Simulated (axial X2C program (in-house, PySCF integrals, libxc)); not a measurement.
# CaAt⁺: from the spin-free to the two-component result

Calculated with an in-house all-electron X2C program for linear molecules (integrals from PySCF). Spin-free means the one-electron spin-free X2C Hamiltonian; two-component (2c) means X2C with spin–orbit coupling and atomic mean-field two-electron Coulomb and Gaunt terms, so the difference of the two also holds small scalar two-electron terms. Basis: At dyall-cv3z [12s14p10d5f1g], Ca dyall-cv3z [11s12p6d4f] (cores contracted in-house); Gaussian nuclei, density fitting, unrestricted open shells. Masses: At 209.987 u, Ca 39.963 u.

Spin-free state: M_S = 0, Λ = 0 (closed shell); fragments At + Ca+.

```
  level  Re (Å)  ωe (cm⁻¹)  De (eV)  μ (D)
   PBE0   2.765      272.5    3.062  14.78
     HF   2.838      262.2    1.804  16.92
    MP2   2.842      260.2    2.738    n/a
   CCSD   2.843      259.3    2.663    n/a
CCSD(T)   2.844      258.5    2.747    n/a
    PBE   2.771      266.0    3.235  14.03
```

Correlated methods: 8 electrons correlated (number of frozen shells: At 5 s, 4 p, 3 d, 1 f; Ca 3 s, 2 p), 286 virtual spin orbitals or spinors in MP2, 84 natural virtuals in coupled cluster.

Dipoles are positive if Ca is the positive end and refer to the centre of mass.

Two-component determinant lowest at the distance of the search:

Ω = 0 (closed shell); fragments At + Ca+.

```
  level  Re (Å)  ωe (cm⁻¹)  De (eV)  μ (D)
   PBE0   2.791      256.7    2.361  14.36
     HF   2.863      248.2    1.069  16.52
    MP2   2.865      247.1    2.018    n/a
   CCSD   2.866      245.6    1.950    n/a
CCSD(T)   2.868      244.8    2.029    n/a
    PBE   2.801      248.0    2.548  13.59
```

From the two tables, how do the constants change at the CCSD(T) level (2c against spin-free)?

At the CCSD(T) level Re increases by 0.024 Å and ωe goes down by 13.7 cm⁻¹; De changes by -0.718 eV.

One determinant describes the state; a PBE0 search over occupations chose it and may have missed a lower one. The closed shell is kept restricted, so the energy runs too high when the bond is stretched far. Dissociation energies refer to the lowest single-determinant-based atoms at the same level and basis. CCSD and (T) use frozen natural virtuals with an MP2 correction for the truncation; (T) itself is uncorrected, so its De runs slightly low. The functionals have no current-density term, which raises determinants with orbital currents, atoms included. The outer-core s and p shells of the metal are frozen in the correlated rows, which leaves out core–valence correlation; for alkali and alkaline-earth bonds that tends to lengthen them. With the outer-core shells frozen, correlated bond lengths of heavy atoms tend to come out a few hundredths of an ångström too long.

Timing: 10 timed runs behind this (inputs of 2 atoms) needed 5.3 to 19 s of wall time each (median 10 s), on one thread of Arm Neoverse V2. The hosts were shared, so the times are rough.
